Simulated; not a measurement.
# Worked example: the enthalpy of C2Br2F4 + CF4 → C2BrF5 + CBrF3

Species: C2Br2F4 (1,2-dibromotetrafluoroethane) `FC(F)(Br)C(F)(F)Br`, singlet; CF4 (tetrafluoromethane) `FC(F)(F)F`, singlet; C2BrF5 (bromopentafluoroethane) `FC(F)(F)C(F)(F)Br`, singlet; CBrF3 (bromofluoroform) `FC(F)(F)Br`, singlet. The partners trade Br for F; both sit on C, so the bond types are kept.

Shapes, held fixed at every level: PBE0-D4/def2-TZVP. Flexible molecules stand in one conformer, not always the lowest. Programs: an electronic-structure code. The zero-point and thermal terms to 298 K, harmonic and unscaled (PBE0-D4/def2-TZVP), stand in the table.

At MP2/def2-TZVPP; 1 Eh = 2625.50 kJ/mol:

| species | energy (Eh) | H(298 K) − E (kJ/mol) | tabulated ΔfH (kJ/mol) |
| --- | --- | --- | --- |
| C2Br2F4 | -5620.360028 | 87.8 | -789.1 |
| CF4 | -436.982575 | 58.0 | -933.4 |
| C2BrF5 | -3147.415179 | 93.0 | -1064.4 |
| CBrF3 | -2909.920141 | 52.7 | -652.2 |

Question: Work out the reaction enthalpy at 298 K from the calculation and from the table of heats.

Answer: 
1. Electronic: (-3147.415179) + (-2909.920141) − [(-5620.360028) + (-436.982575)] = 0.007283 Eh = +19.1 kJ/mol.
2. Zero-point and thermal: (93.0) + (52.7) − [(87.8) + (58.0)] = -0.1 kJ/mol.
3. Computed ΔH = +19.0 kJ/mol.
4. From the heats of formation (Active Thermochemical Tables, CRC Handbook of Chemistry and Physics): (-1064.4) + (-652.2) − [(-789.1) + (-933.4)] = +5.9 kJ/mol.
5. Computed less tabulated: +13.1 kJ/mol. Tabulated heats carry uncertainties of their own. The tabulated value of C2Br2F4 is in doubt (older tables, estimates, or at odds with other calculations) and kept here.

Relativity is left out for Br. Outer-core shells of Br are correlated, in sets that cover them unevenly.

Cost: 8 timed runs behind this (inputs of 5 to 8 atoms) took 14 to 76 s of wall time each (median 20 s), on 2 to 4 threads of AMD EPYC 7R13 or Arm Neoverse V2 (where recorded), plus one NVIDIA H100 GPU for 4 of the runs. Launch command of the longest: `dft run in.yaml --threads 2 --pin off --events-out ev --progress --plain --max-ram 22528MiB --backend cuda --devices 0, --max-vram 18GiB`. Some hosts and some GPUs were shared with other jobs. The program was a development build.
